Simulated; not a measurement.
Two isomers of C2H9BOSi: A = `COB(C)[SiH3]`, B = `B[SiH](C)CO`.

Computed with an electronic-structure code on PBE0-D4/def2-TZVP structures; ΔE is electronic, products minus reactants. CCSD(T)/CBS adds triple-zeta CCSD(T) − MP2 to the extrapolated MP2 energy (def2 sets, frozen cores). Functionals use def2-TZVPP. Each species was taken in one conformer, which may not be the lowest.

(1) Which isomer does CCSD(T)/CBS put lower? Give the gap. (Estimate.)

(2) Give E(B) − E(A) in kJ/mol with MP2/def2-TZVPP, LDA (SPW92), BLYP-D4, B2PLYP, CCSD(T)/def2-TZVPP, ωB97M-V, PBE0-D4. (An estimate is asked.)

(3) Does the order hold for the free energy at 298.15 K (harmonic terms from PBE0-D4)? (An estimate is asked.)

Largest T1 diagnostic: 0.014.

Answers

(1) Computed: A, by 178.5 kJ/mol.

(2) The calculation gave: MP2/def2-TZVPP 181.7, LDA (SPW92) 201.3, BLYP-D4 186.8, B2PLYP 186.1, CCSD(T)/def2-TZVPP 182.6, ωB97M-V 181.0, PBE0-D4 182.3. None reverses the order clearly.

(3) The calculation gave: Yes: G(B) − G(A) = +178.6 kJ/mol, for one conformer each. Modes under 60 cm⁻¹, often nearly free rotors, make the harmonic entropy too high.

At CCSD(T), def2-SVP lies +34.8 kJ/mol from the extrapolated value and def2-TZVPP +4.0 kJ/mol. Leaving LDA and LC-ωPBE aside and taking each functional with its dispersion term where it has one, the values, not all of them listed here, spread over 11.6 kJ/mol, from revPBE-D4 to B97M-V. LDA lies +16.2 kJ/mol from PBE without D4.

Wall times of runs on species here (14 atoms): revPBE-D4/def2-TZVPP single point (2 runs), 1.3 to 1.9 s each; LC-wPBE/def2-TZVPP single point (2 runs), 1.8 to 2.4 s each; wB97M-V/def2-TZVPP single point (2 runs), 6.5 to 9 s each; CCSD(T)/def2-TZVPP single point (2 runs), 2.6 to 2.8 min each. They ran on 4 threads of AMD EPYC 9B14 or Intel Xeon 6975P-C. The hosts were shared with other jobs. The program was a development build.
